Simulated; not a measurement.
**Nudged elastic band run: CH₈GeOS**

The input (input.yaml):

```yaml
crystal:
  periodic: [false, false, false]
  atoms:
    - { symbol: Ge, position_ang: [-1.183202, 0.89217, 0.515464] }
    - { symbol: O, position_ang: [-0.173328, 0.033597, -0.709839] }
    - { symbol: C, position_ang: [-0.325976, -1.356154, -0.900627] }
    - { symbol: H, position_ang: [-2.660287, 0.538714, 0.22423] }
    - { symbol: H, position_ang: [-0.888445, 2.378932, 0.296348] }
    - { symbol: H, position_ang: [-0.790682, 0.404654, 1.926746] }
    - { symbol: H, position_ang: [1.695417, 0.743286, -0.263557] }
    - { symbol: S, position_ang: [2.673641, 1.326267, 0.481503] }
    - { symbol: H, position_ang: [-1.36168, -1.627289, -1.184572] }
    - { symbol: H, position_ang: [0.342368, -1.669719, -1.719016] }
    - { symbol: H, position_ang: [-0.056427, -1.940335, 0.001796] }
    - { symbol: H, position_ang: [2.728399, 0.275979, 1.331524] }
basis:
  gaussian: { orbitals: def2-SVP }
hamiltonian:
  xc: b3lyp
  dispersion: d4
neb:
  order_check: false
  images: 7
  f_tol: 0.03
  max_iterations: 58
  final_atoms:
    - { symbol: Ge, position_ang: [-0.62759283, 1.56121936, 1.04934722] }
    - { symbol: O, position_ang: [-0.22897892, -0.45193671, -1.48081766] }
    - { symbol: C, position_ang: [-0.01855096, -1.75631089, -0.99914567] }
    - { symbol: H, position_ang: [-1.39849529, 2.20160605, -0.11044823] }
    - { symbol: H, position_ang: [-0.75272397, 2.42860833, 2.32038555] }
    - { symbol: H, position_ang: [-1.09050771, 0.1290256, 1.35613608] }
    - { symbol: H, position_ang: [0.55747296, 0.07606551, -1.26358384] }
    - { symbol: S, position_ang: [1.54571297, 1.54283112, 0.38837122] }
    - { symbol: H, position_ang: [-0.93864291, -2.33625165, -1.17317485] }
    - { symbol: H, position_ang: [0.80899402, -2.27949145, -1.51869447] }
    - { symbol: H, position_ang: [0.19414913, -1.7866595, 0.08922684] }
    - { symbol: H, position_ang: [1.9489615, 0.67139623, 1.34239779] }
  initial_path:
    images:
      - { positions_ang: [[-1.183202, 0.89217, 0.515464], [-0.173328, 0.033597, -0.709839], [-0.325976, -1.356154, -0.900627], [-2.660287, 0.538714, 0.22423], [-0.888445, 2.378932, 0.296348], [-0.790682, 0.404654, 1.926746], [1.695417, 0.743286, -0.263557], [2.673641, 1.326267, 0.481503], [-1.36168, -1.627289, -1.184572], [0.342368, -1.669719, -1.719016], [-0.056427, -1.940335, 0.001796], [2.728399, 0.275979, 1.331524]] }
      - { positions_ang: [[-1.0628871, 0.98497892, 0.56304286], [-0.11282698, -0.08372951, -0.63696871], [-0.30474612, -1.43813127, -0.91711916], [-2.44697532, 0.70746931, 0.09010732], [-0.85737566, 2.45908756, 0.53779267], [-0.80126935, 0.39147115, 1.91887842], [1.585661, 0.56102384, -0.30341029], [2.47009174, 1.38912043, 0.41481612], [-1.35264381, -1.65626348, -1.15812016], [0.31227556, -1.70061547, -1.77702589], [-0.01886023, -2.07890048, -0.07664302], [2.58935427, 0.464591, 1.34464986]] }
      - { positions_ang: [[-0.9425722, 1.07778785, 0.61062172], [-0.05232596, -0.20105602, -0.56409843], [-0.28351623, -1.52010855, -0.93361133], [-2.23366364, 0.87622463, -0.04401537], [-0.82630632, 2.53924312, 0.77923735], [-0.81185671, 0.37828829, 1.91101084], [1.475905, 0.37876167, -0.34326359], [2.26654248, 1.45197386, 0.34812924], [-1.34360762, -1.68523796, -1.13166831], [0.28218312, -1.73151194, -1.83503579], [0.01870654, -2.21746596, -0.15508205], [2.45030955, 0.65320301, 1.35777572]] }
      - { positions_ang: [[-0.8222573, 1.17059677, 0.65820058], [0.00817505, -0.31838253, -0.49122814], [-0.26228635, -1.60208582, -0.95010349], [-2.02035196, 1.04497994, -0.17813805], [-0.79523698, 2.61939869, 1.02068202], [-0.82244406, 0.36510544, 1.90314325], [1.36614899, 0.19649951, -0.38311688], [2.06299322, 1.51482729, 0.28144236], [-1.33457144, -1.71421244, -1.10521647], [0.25209069, -1.7624084, -1.89304568], [0.05627331, -2.35603144, -0.23352107], [2.31126482, 0.84181501, 1.37090158]] }
      - { positions_ang: [[-0.7019424, 1.26340569, 0.70577944], [0.06867607, -0.43570905, -0.41835786], [-0.24105647, -1.68406309, -0.96659565], [-1.80704028, 1.21373525, -0.31226073], [-0.76416764, 2.69955425, 1.26212669], [-0.83303141, 0.35192258, 1.89527567], [1.25639299, 0.01423734, -0.42297017], [1.85944396, 1.57768072, 0.21475547], [-1.32553525, -1.74318692, -1.07876463], [0.22199825, -1.79330487, -1.95105557], [0.09384008, -2.49459693, -0.3119601], [2.17222009, 1.03042702, 1.38402744]] }
      - { positions_ang: [[-0.683355, 1.33785911, 0.79167139], [-0.00573768, -0.43976596, -0.68397281], [-0.18543009, -1.70212504, -0.97473316], [-1.70490403, 1.46070295, -0.26180761], [-0.76130673, 2.63181777, 1.52669141], [-0.89740049, 0.29619834, 1.76049077], [1.08166298, 0.02969438, -0.63312359], [1.78101122, 1.56896832, 0.25815941], [-1.22881216, -1.8914531, -1.10236718], [0.36874719, -1.91485152, -1.8429653], [0.11891734, -2.31761257, -0.21166336], [2.11640544, 0.94066932, 1.37362003]] }
      - { positions_ang: [[-0.66476761, 1.41231252, 0.87756333], [-0.08015142, -0.44382288, -0.94958776], [-0.12980371, -1.72018699, -0.98287066], [-1.60276778, 1.70767065, -0.21135448], [-0.75844581, 2.56408129, 1.79125612], [-0.96176956, 0.24047409, 1.62570588], [0.90693297, 0.04515143, -0.84327701], [1.70257847, 1.56025592, 0.30156335], [-1.13208908, -2.03971928, -1.12596974], [0.51549614, -2.03639816, -1.73487502], [0.14399461, -2.14062821, -0.11136663], [2.06059079, 0.85091163, 1.36321262]] }
      - { positions_ang: [[-0.64618022, 1.48676594, 0.96345528], [-0.15456517, -0.44787979, -1.21520271], [-0.07417734, -1.73824894, -0.99100817], [-1.50063154, 1.95463835, -0.16090135], [-0.75558489, 2.49634481, 2.05582084], [-1.02613863, 0.18474985, 1.49092098], [0.73220296, 0.06060847, -1.05343042], [1.62414572, 1.55154352, 0.34496729], [-1.03536599, -2.18798547, -1.14957229], [0.66224508, -2.15794481, -1.62678475], [0.16907187, -1.96364385, -0.01106989], [2.00477615, 0.76115393, 1.35280521]] }
      - { positions_ang: [[-0.62759283, 1.56121936, 1.04934722], [-0.22897892, -0.45193671, -1.48081766], [-0.01855096, -1.75631089, -0.99914567], [-1.39849529, 2.20160605, -0.11044823], [-0.75272397, 2.42860833, 2.32038555], [-1.09050771, 0.1290256, 1.35613608], [0.55747296, 0.07606551, -1.26358384], [1.54571297, 1.54283112, 0.38837122], [-0.93864291, -2.33625165, -1.17317485], [0.80899402, -2.27949145, -1.51869447], [0.19414913, -1.7866595, 0.08922684], [1.9489615, 0.67139623, 1.34239779]] }
```

Run as:

```bash
$ dft run input.yaml --threads 2 --pin off --max-ram 3072MiB --backend cpu --events-out ev --progress --plain --runs-dir out
```

Output, in part (warnings, iteration lines):

```
NEB end point (image 0): max|allowed force component| = 2.744e-2 eV/Å (the criterion of neb.relax_end_points is 1.000e-2)
NEB end point (image 8): max|allowed force component| = 1.936e-2 eV/Å (the criterion of neb.relax_end_points is 1.000e-2)
NEB iter   1: max|band force component| = 8.935e0 eV/Å  barrier→ = 1.7756 eV  barrier← = 1.9999 eV  Δτ_max = 0.2000 Å  (237 SCF iters)
NEB iter   2: max|band force component| = 2.778e0 eV/Å  barrier→ = 1.3021 eV  barrier← = 1.5264 eV  Δτ_max = 0.1994 Å  (200 SCF iters)
NEB iter   3: max|band force component| = 5.696e0 eV/Å  barrier→ = 1.2357 eV  barrier← = 1.4600 eV  Δτ_max = 0.1009 Å  (196 SCF iters)
NEB iter   4: max|band force component| = 1.286e0 eV/Å  barrier→ = 1.2121 eV  barrier← = 1.4364 eV  Δτ_max = 0.1058 Å  (189 SCF iters)
NEB iter   5: max|band force component| = 7.325e-1 eV/Å  barrier→ = 1.2154 eV  barrier← = 1.4398 eV  Δτ_max = 0.1980 Å  (192 SCF iters)
NEB iter   6: max|band force component| = 2.152e0 eV/Å  barrier→ = 1.1957 eV  barrier← = 1.4200 eV  Δτ_max = 0.1020 Å  (197 SCF iters)
NEB iter   7: max|band force component| = 5.939e-1 eV/Å  barrier→ = 1.0830 eV  barrier← = 1.3074 eV  Δτ_max = 0.2000 Å  (179 SCF iters)
NEB iter   8: max|band force component| = 2.750e0 eV/Å  barrier→ = 0.9986 eV  barrier← = 1.2229 eV  Δτ_max = 0.1009 Å  (190 SCF iters)
NEB iter   9: max|band force component| = 5.634e-1 eV/Å  barrier→ = 0.7899 eV  barrier← = 1.0142 eV  Δτ_max = 0.1773 Å  (190 SCF iters)
NEB iter  10: max|band force component| = 3.288e-1 eV/Å  barrier→ = 0.8069 eV  barrier← = 1.0313 eV  CI = image 3  Δτ_max = 0.1986 Å  (196 SCF iters)
NEB iter  11: max|band force component| = 4.580e-1 eV/Å  barrier→ = 0.9173 eV  barrier← = 1.1416 eV  CI = image 3  Δτ_max = 0.1004 Å  (191 SCF iters)
NEB iter  12: max|band force component| = 5.066e-1 eV/Å  barrier→ = 0.9459 eV  barrier← = 1.1703 eV  CI = image 3  Δτ_max = 0.1003 Å  (194 SCF iters)
NEB iter  13: max|band force component| = 5.183e-1 eV/Å  barrier→ = 0.9364 eV  barrier← = 1.1607 eV  CI = image 3  Δτ_max = 0.0998 Å  (196 SCF iters)
NEB iter  14: max|band force component| = 4.153e-1 eV/Å  barrier→ = 0.9241 eV  barrier← = 1.1484 eV  CI = image 3  Δτ_max = 0.1005 Å  (194 SCF iters)
NEB iter  15: max|band force component| = 2.893e-1 eV/Å  barrier→ = 0.9085 eV  barrier← = 1.1328 eV  CI = image 3  Δτ_max = 0.1006 Å  (189 SCF iters)
NEB iter  16: max|band force component| = 2.099e-1 eV/Å  barrier→ = 0.9126 eV  barrier← = 1.1370 eV  CI = image 3  Δτ_max = 0.1005 Å  (193 SCF iters)
NEB iter  17: max|band force component| = 2.110e-1 eV/Å  barrier→ = 0.9097 eV  barrier← = 1.1341 eV  CI = image 3  Δτ_max = 0.0500 Å  (190 SCF iters)
NEB iter  18: max|band force component| = 1.771e-1 eV/Å  barrier→ = 0.9083 eV  barrier← = 1.1327 eV  CI = image 3  Δτ_max = 0.0500 Å  (171 SCF iters)
NEB iter  19: max|band force component| = 1.781e-1 eV/Å  barrier→ = 0.9078 eV  barrier← = 1.1321 eV  CI = image 3  Δτ_max = 0.0500 Å  (169 SCF iters)
NEB iter  20: max|band force component| = 1.738e-1 eV/Å  barrier→ = 0.9072 eV  barrier← = 1.1315 eV  CI = image 3  Δτ_max = 0.1006 Å  (168 SCF iters)
NEB iter  21: max|band force component| = 1.877e-1 eV/Å  barrier→ = 0.9072 eV  barrier← = 1.1315 eV  CI = image 3  Δτ_max = 0.0989 Å  (165 SCF iters)
NEB iter  22: max|band force component| = 1.264e-1 eV/Å  barrier→ = 0.9071 eV  barrier← = 1.1314 eV  CI = image 3  Δτ_max = 0.0993 Å  (163 SCF iters)
NEB iter  23: max|band force component| = 8.661e-2 eV/Å  barrier→ = 0.9070 eV  barrier← = 1.1313 eV  CI = image 3  Δτ_max = 0.0997 Å  (162 SCF iters)
NEB iter  24: max|band force component| = 7.572e-2 eV/Å  barrier→ = 0.9070 eV  barrier← = 1.1313 eV  CI = image 3  Δτ_max = 0.0997 Å  (159 SCF iters)
NEB iter  25: max|band force component| = 6.500e-2 eV/Å  barrier→ = 0.9069 eV  barrier← = 1.1313 eV  CI = image 3  Δτ_max = 0.0999 Å  (158 SCF iters)
NEB iter  26: max|band force component| = 1.245e-1 eV/Å  barrier→ = 0.9069 eV  barrier← = 1.1312 eV  CI = image 3  Δτ_max = 0.0501 Å  (168 SCF iters)
NEB iter  27: max|band force component| = 1.304e-1 eV/Å  barrier→ = 0.9068 eV  barrier← = 1.1312 eV  CI = image 3  Δτ_max = 0.0250 Å  (162 SCF iters)
NEB iter  28: max|band force component| = 1.143e-1 eV/Å  barrier→ = 0.9068 eV  barrier← = 1.1311 eV  CI = image 3  Δτ_max = 0.0251 Å  (161 SCF iters)
NEB iter  29: max|band force component| = 7.122e-2 eV/Å  barrier→ = 0.9068 eV  barrier← = 1.1311 eV  CI = image 3  Δτ_max = 0.0250 Å  (162 SCF iters)
NEB iter  30: max|band force component| = 4.276e-2 eV/Å  barrier→ = 0.9068 eV  barrier← = 1.1311 eV  CI = image 3  Δτ_max = 0.0250 Å  (152 SCF iters)
NEB iter  31: max|band force component| = 3.573e-2 eV/Å  barrier→ = 0.9068 eV  barrier← = 1.1311 eV  CI = image 3  Δτ_max = 0.0250 Å  (151 SCF iters)
NEB iter  32: max|band force component| = 4.048e-2 eV/Å  barrier→ = 0.9068 eV  barrier← = 1.1311 eV  CI = image 3  Δτ_max = 0.0501 Å  (153 SCF iters)
NEB iter  33: max|band force component| = 4.137e-2 eV/Å  barrier→ = 0.9068 eV  barrier← = 1.1311 eV  CI = image 3  Δτ_max = 0.0501 Å  (153 SCF iters)
NEB iter  34: max|band force component| = 6.686e-2 eV/Å  barrier→ = 0.9068 eV  barrier← = 1.1311 eV  CI = image 3  Δτ_max = 0.0250 Å  (152 SCF iters)
NEB iter  35: max|band force component| = 7.257e-2 eV/Å  barrier→ = 0.9068 eV  barrier← = 1.1311 eV  CI = image 3  Δτ_max = 0.0125 Å  (151 SCF iters)
NEB iter  36: max|band force component| = 5.885e-2 eV/Å  barrier→ = 0.9068 eV  barrier← = 1.1311 eV  CI = image 3  Δτ_max = 0.0125 Å  (150 SCF iters)
NEB iter  37: max|band force component| = 4.720e-2 eV/Å  barrier→ = 0.9068 eV  barrier← = 1.1311 eV  CI = image 3  Δτ_max = 0.0125 Å  (143 SCF iters)
NEB iter  38: max|band force component| = 4.816e-2 eV/Å  barrier→ = 0.9068 eV  barrier← = 1.1311 eV  CI = image 3  Δτ_max = 0.0250 Å  (139 SCF iters)
NEB iter  39: max|band force component| = 5.340e-2 eV/Å  barrier→ = 0.9068 eV  barrier← = 1.1311 eV  CI = image 3  Δτ_max = 0.0500 Å  (144 SCF iters)
NEB iter  40: max|band force component| = 7.170e-2 eV/Å  barrier→ = 0.9068 eV  barrier← = 1.1311 eV  CI = image 3  Δτ_max = 0.0250 Å  (147 SCF iters)
NEB iter  41: max|band force component| = 5.281e-2 eV/Å  barrier→ = 0.9068 eV  barrier← = 1.1311 eV  CI = image 3  Δτ_max = 0.0250 Å  (145 SCF iters)
NEB iter  42: max|band force component| = 4.788e-2 eV/Å  barrier→ = 0.9068 eV  barrier← = 1.1311 eV  CI = image 3  Δτ_max = 0.0250 Å  (139 SCF iters)
NEB iter  43: max|band force component| = 4.593e-2 eV/Å  barrier→ = 0.9068 eV  barrier← = 1.1311 eV  CI = image 3  Δτ_max = 0.0250 Å  (140 SCF iters)
NEB iter  44: max|band force component| = 4.437e-2 eV/Å  barrier→ = 0.9068 eV  barrier← = 1.1311 eV  CI = image 3  Δτ_max = 0.0250 Å  (143 SCF iters)
NEB iter  45: max|band force component| = 5.529e-2 eV/Å  barrier→ = 0.9068 eV  barrier← = 1.1311 eV  CI = image 3  Δτ_max = 0.0500 Å  (141 SCF iters)
NEB iter  46: max|band force component| = 5.614e-2 eV/Å  barrier→ = 0.9068 eV  barrier← = 1.1311 eV  CI = image 3  Δτ_max = 0.0500 Å  (142 SCF iters)
NEB iter  47: max|band force component| = 5.386e-2 eV/Å  barrier→ = 0.9068 eV  barrier← = 1.1311 eV  CI = image 3  Δτ_max = 0.0500 Å  (143 SCF iters)
NEB iter  48: max|band force component| = 5.328e-2 eV/Å  barrier→ = 0.9068 eV  barrier← = 1.1311 eV  CI = image 3  Δτ_max = 0.0500 Å  (142 SCF iters)
NEB iter  49: max|band force component| = 6.914e-2 eV/Å  barrier→ = 0.9068 eV  barrier← = 1.1311 eV  CI = image 3  Δτ_max = 0.0250 Å  (139 SCF iters)
NEB iter  50: max|band force component| = 3.194e-1 eV/Å  barrier→ = 0.9068 eV  barrier← = 1.1311 eV  CI = image 3  Δτ_max = 0.0125 Å  (140 SCF iters)
NEB iter  51: max|band force component| = 9.878e-2 eV/Å  barrier→ = 0.9068 eV  barrier← = 1.1311 eV  CI = image 3  Δτ_max = 0.0250 Å  (139 SCF iters)
NEB iter  52: max|band force component| = 4.352e-2 eV/Å  barrier→ = 0.9068 eV  barrier← = 1.1311 eV  CI = image 3  Δτ_max = 0.0500 Å  (138 SCF iters)
NEB iter  53: max|band force component| = 5.886e-2 eV/Å  barrier→ = 0.9068 eV  barrier← = 1.1311 eV  CI = image 3  Δτ_max = 0.0250 Å  (140 SCF iters)
NEB iter  54: max|band force component| = 5.198e-2 eV/Å  barrier→ = 0.9068 eV  barrier← = 1.1311 eV  CI = image 3  Δτ_max = 0.0250 Å  (136 SCF iters)
NEB iter  55: max|band force component| = 3.950e-2 eV/Å  barrier→ = 0.9068 eV  barrier← = 1.1311 eV  CI = image 3  Δτ_max = 0.0250 Å  (138 SCF iters)
NEB iter  56: max|band force component| = 3.634e-2 eV/Å  barrier→ = 0.9068 eV  barrier← = 1.1311 eV  CI = image 3  Δτ_max = 0.0499 Å  (139 SCF iters)
NEB iter  57: max|band force component| = 3.471e-2 eV/Å  barrier→ = 0.9068 eV  barrier← = 1.1311 eV  CI = image 3  Δτ_max = 0.0996 Å  (139 SCF iters)
NEB iter  58: max|band force component| = 1.379e-1 eV/Å  barrier→ = 0.9068 eV  barrier← = 1.1311 eV  CI = image 3  Δτ_max = 0.0501 Å  (140 SCF iters)
Error: NEB band did not converge after 58 iterations: max|band force component| = 1.38e-1 eV/Å (threshold 3.0e-2); raise `neb.max_iterations` in a new run, which can start from the last band evaluated (`neb.initial_path`, with `crystal.atoms` and `neb.final_atoms` set to its first and last images), …
```

The run ended unconverged. The band didn't meet its force threshold, so its energies are provisional: the largest band force was still 0.14 eV/Å, and over the last iterations the top stayed at 0.91 eV. Neighbouring images lie up to 1.6 Å apart, so the band is torn or far too coarse. The orbitals stay closed-shell, which can raise the energy where a bond breaks towards radicals; this wasn't checked here.

Final band (atoms are numbered from 1 in the order of the input):

```json
{"image": "0", "path coordinate (Å)": "0.00", "energy (kJ/mol)": "0.0", "Ge1–O2 (Å)": "1.81", "H7–S8 (Å)": "1.36", "Ge1–S8 (Å)": "3.88"}
{"image": "1", "path coordinate (Å)": "0.65", "energy (kJ/mol)": "1.3", "Ge1–O2 (Å)": "1.81", "H7–S8 (Å)": "1.36", "Ge1–S8 (Å)": "3.68"}
{"image": "2", "path coordinate (Å)": "1.30", "energy (kJ/mol)": "28.6", "Ge1–O2 (Å)": "1.85", "H7–S8 (Å)": "1.41", "Ge1–S8 (Å)": "3.17"}
{"image": "3", "path coordinate (Å)": "1.96", "energy (kJ/mol)": "87.5", "Ge1–O2 (Å)": "2.00", "H7–S8 (Å)": "1.81", "Ge1–S8 (Å)": "2.79"}
{"image": "4", "path coordinate (Å)": "3.60", "energy (kJ/mol)": "-0.5", "Ge1–O2 (Å)": "2.98", "H7–S8 (Å)": "2.23", "Ge1–S8 (Å)": "2.29"}
{"image": "5", "path coordinate (Å)": "5.24", "energy (kJ/mol)": "-20.8", "Ge1–O2 (Å)": "3.35", "H7–S8 (Å)": "2.43", "Ge1–S8 (Å)": "2.27"}
{"image": "6", "path coordinate (Å)": "6.88", "energy (kJ/mol)": "-15.8", "Ge1–O2 (Å)": "3.60", "H7–S8 (Å)": "2.45", "Ge1–S8 (Å)": "2.27"}
{"image": "7", "path coordinate (Å)": "8.53", "energy (kJ/mol)": "-15.4", "Ge1–O2 (Å)": "3.46", "H7–S8 (Å)": "2.42", "Ge1–S8 (Å)": "2.28"}
{"image": "8", "path coordinate (Å)": "10.17", "energy (kJ/mol)": "-21.6", "Ge1–O2 (Å)": "3.26", "H7–S8 (Å)": "2.42", "Ge1–S8 (Å)": "2.27"}
```

The run took 25 min on 2 threads of Arm Neoverse V1 (shared host), peak memory 0.31 GiB.
